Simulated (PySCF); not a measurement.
Match the calculated data to a structure.

All candidates are C5H4F3OP.

| technique | computed result |
| --- | --- |
| 13C NMR | chemical shifts (computed TMS as zero) by class: 187.3 (1 C), 168.2 (1 C), 136.9 (1 C), 134.2 (1 C), 16.7 (1 C) ppm [GIAO PBE0/pcSseg-1] |
| Rotational structure | rotational constants A, B, C: 1.739, 1.047, 0.740 GHz [GFN2-xTB] |
| Triplet | lowest triplet excitation (Tamm–Dancoff): 3.28 eV [TDA B3LYP/def2-SVPD] |
| Polarisability | 85.9 au [B3LYP/def2-SVPD] |
| Dipole | 2.98 D [B3LYP/def2-SVPD] |
| 1H NMR | chemical shifts (computed TMS as zero) by class: 8.74 (1 H), 2.82 (3 H) ppm [GIAO PBE0/pcSseg-1] |
| NMR, other nuclei | isotropic shieldings of nuclei other than C and H, by class: -31 (1 O), 242 (3 F), 180 (1 P) ppm [GIAO PBE0/pcSseg-1] |
| UV, first state | lowest singlet excitation: 5.29 eV (234 nm, f = 0.062) [TDDFT B3LYP/def2-SVPD] |

Electronic properties: PySCF, gas phase, density fitting. Levels stand in brackets. Geometry: GFN2-xTB; no solvent, vibrations or thermal averaging. GFN2-xTB frequencies show an imaginary mode (45i cm⁻¹), so this geometry is no minimum at that level. NMR values are class means; diastereotopic atoms form classes of their own.

Problem. Which candidate is it?
A. `Cc1cpc(C(F)(F)F)o1`
B. `Cc1ocpc1C(F)(F)F`
C. `C#CC[P@@H](=O)C(F)=C(F)F`

Solution. B. It is `Cc1ocpc1C(F)(F)F`. Numbering: `[CH3:1][c:2]1[o:3][cH:4][p:5][c:6]1[C:7]([F:8])([F:9])[F:10]`. 5 carbons fall into 5 classes; from least to most shielded: aromatic CH next to a ring oxygen [C4] (187.3 ppm), substituted aromatic carbon [C2] (168.2 ppm), substituted aromatic carbon [C6] (136.9 ppm), CF3 carbon [C7] (134.2 ppm), benzylic-type carbon [C1] (16.7 ppm). Hydrogen classes from least to most shielded: 1 H on an aromatic CH next to a ring oxygen, C4 (8.74 ppm), 3 H on a benzylic-type carbon, C1 (2.82 ppm). The other shieldings belong to: -31 ppm, furan-type oxygen [O3]; 242 ppm, fluorine of a CF3 group [F8/F9/F10]; 180 ppm, phosphorus bonded to 2 C [P5]. S1 is mainly HOMO→LUMO (weight 0.82); the largest Löwdin shares of the orbital it empties are 0.33 on the aromatic CH next to a ring oxygen, 0.23 on the phosphorus bonded to 2 C, 0.15 on a substituted aromatic carbon and 0.09 on a substituted aromatic carbon, of the orbital it fills 0.36 on the phosphorus bonded to 2 C, 0.30 on the aromatic CH next to a ring oxygen, 0.15 on the furan-type oxygen and 0.07 on a substituted aromatic carbon. By its constants the optimised geometry is an asymmetric top.

The others, at the same levels:
- `Cc1cpc(C(F)(F)F)o1` fails: its computed 13C shifts are 191.3 (1 C), 166.6 (1 C), 131.2 (1 C), 130.9 (1 C), 18.6 (1 C) ppm, 1H shifts are 7.12 (1 H), 2.65 (3 H) ppm and rotational constant A is 2.039 GHz (against 1.739 GHz).
- `C#CC[P@@H](=O)C(F)=C(F)F` fails: its computed 13C shifts are 171.0 (1 C), 136.6 (1 C), 81.6 (1 C), 77.0 (1 C), 20.9 (1 C) ppm, 1H shifts are 7.59 (1 H), 3.39 (1 H), 3.04 (1 H), 1.61 (1 H) ppm and rotational constant A is 1.388 GHz (against 1.739 GHz).

Each candidate is one conformer, not necessarily the lowest. Dipoles, sizes and rotational constants follow the conformer. The torsions of the flexible species, by atom-mapped SMILES:
- `[CH3:1][c:2]1[o:3][cH:4][p:5][c:6]1[C:7]([F:8])([F:9])[F:10]`: P5–C6–C7–F8 121°
- `[CH3:1][c:2]1[cH:3][p:4][c:5]([C:6]([F:7])([F:8])[F:9])[o:10]1`: P4–C5–C6–F7 -59°
- `[CH:1]#[C:2][CH2:3][P@@H:4](=[O:5])[C:6]([F:7])=[C:8]([F:9])[F:10]`: C2–C3–P4–O5 -176°, C3–P4–C6–F7 -50°

Timing: 5 timed runs behind this (inputs of 14 atoms) needed 34 s to 3 min of wall time each (median 93 s), on one thread of Arm Neoverse V1 (where recorded). Among them: PBE0/pcSseg-1 NMR shielding (3 runs), 34 to 93 s each; TDDFT B3LYP/def2-SVPD, 3 min. The times give a sense of scale, and aren't a controlled comparison. Some hosts were shared, so the times are rough.
